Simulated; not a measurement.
A set of 12 reactions (ligand exchange), with CCSD(T)/CBS values in kJ/mol:

```
                                                                   reaction      ΔE
 `[GeH3][B]1O[SiH2]1` + `N[SiH](O)F` → `O[SiH](F)[NH][GeH3]` + `B1O[SiH2]1`    -2.4
                          `[GeH3][B]1O[SiH2]1` + NH₃ → `NB1O[SiH2]1` + GeH₄   -99.5
         `[CH3][AlH][SiH2][SeH]` + CH₃SH → `[CH3][AlH][S]C` + `[SiH3][SeH]`  -108.4
        `C[N](C)[Hf]([F])([Cl])[I]` + H–F → `[F][Hf]([F])([Cl])[I]` + `CNC`   -78.2
                     `CC[Se][SiH2]C` + `C[SeH]` → `C[SiH2][Se][Se]C` + `CC`   -65.7
                       `OC[SiH2]O` + `N[SiH2]N` → `N[SiH2]N[SiH2]O` + CH₃OH   -92.5
                                 `B[SiH2]C#N` + CH₃OH → `B[SiH2]OC` + `C#N`   -43.3
                                `BOBF` + `N[SiH2]CO` → `BN[SiH2]CO` + `OBF`   -20.2
`[OH][Al]([OH])[CH]1B[SiH2]1` + H₂Se → `[OH][Al]([OH])[SeH]` + `B1C[SiH2]1`   -44.1
                                         `NB(F)Cl` + HBr → `NB(Cl)Br` + H–F    53.4
       `[CH3][Zn][S][Si](F)(F)F` + H₂Te → `[CH3][Zn][TeH]` + `F[Si](F)(F)S`    -2.0
                                         `CSB(F)F` + HCl → `CSB(F)Cl` + H–F    53.1
```

Gas-phase electronic energies from the program, PBE0-D4/def2-TZVP geometries. CCSD(T)/CBS is the MP2 limit (def2-TZVPP, def2-QZVPP) plus CCSD(T) − MP2 in def2-TZVPP, frozen cores. This one scheme is used for every species. DFT in def2-TZVPP. B3LYP here is the variant with VWN-RPA as its local correlation; programs differ in this. Elements past krypton have def2 core potentials. For Br, Ge, Hf, I, Se, Te outer-core shells are correlated without core-valence functions, which leaves a few kJ/mol of doubt a bond. Scalar relativity is left out up to krypton. One conformer a species, not always the lowest.

Q: Give the mean, mean absolute and largest difference (level minus CCSD(T)/CBS, kJ/mol) for: PBE-D4, r2SCAN-D4, PBE0-D4, ωB97M-V, PBE, B3LYP, HF/def2-TZVPP, CCSD(T)/def2-TZVPP, HF/def2-QZVPP, MP2/def2-QZVPP, SCS-MP2/def2-QZVPP, HF/CBS(def2), MP2/CBS(def2), CCSD/CBS(def2). (Estimate.)

A: The calculation gave: 
| level | mean | mean absolute | largest |
| --- | --- | --- | --- |
| PBE-D4 | 1.5 | 7.0 | -11.8 |
| r2SCAN-D4 | 0.3 | 5.8 | -17.4 |
| PBE0-D4 | 0.9 | 5.2 | -9.3 |
| ωB97M-V | -0.6 | 5.4 | -16.2 |
| PBE | 1.5 | 8.0 | -22.2 |
| B3LYP | -1.3 | 8.9 | -30.7 |
| HF/def2-TZVPP | -4.7 | 16.0 | -38.8 |
| CCSD(T)/def2-TZVPP | 1.7 | 3.0 | 6.6 |
| HF/def2-QZVPP | -4.9 | 16.5 | -40.9 |
| MP2/def2-QZVPP | -2.2 | 3.9 | 10.3 |
| SCS-MP2/def2-QZVPP | -2.2 | 3.0 | -8.8 |
| HF/CBS(def2) | -4.9 | 16.6 | -41.1 |
| MP2/CBS(def2) | -2.9 | 4.6 | -10.3 |
| CCSD/CBS(def2) | -0.5 | 2.4 | -5.8 |

The largest T1 diagnostic in the set is 0.017, for `B1O[SiH2]1` (customary mark 0.02).

CCSD(T)/CBS is a level of theory with its own doubt, and the functionals carry their triple-zeta basis error, so these figures describe this set and don't rank the functionals.

Wall-clock times of runs on species here (2 to 15 atoms): PBE0-D4/def2-TZVPP single point (44 runs), 0.15 to 8.5 s each on 2 to 4 threads, plus one NVIDIA H100 GPU for 4 of the runs; B97M-V/def2-TZVPP single point (40 runs), 0.45 to 16 s each on 2 to 4 threads, plus one NVIDIA H100 GPU for 3 of the runs; MP2/def2-QZVPP single point (28 runs), 4.6 to 39 s each on 2 to 4 threads, plus one NVIDIA H100 GPU for 4 of the runs; PBE0-D4/def2-TZVP vibrational analysis (40 runs), 1.2 s to 4.3 min each on 2 to 4 threads, plus one NVIDIA H100 GPU for 5 of the runs. They ran on various AMD EPYC, Arm Neoverse and Intel Xeon processors (where recorded). Some hosts and some GPUs were shared with other jobs. The program was a development build.
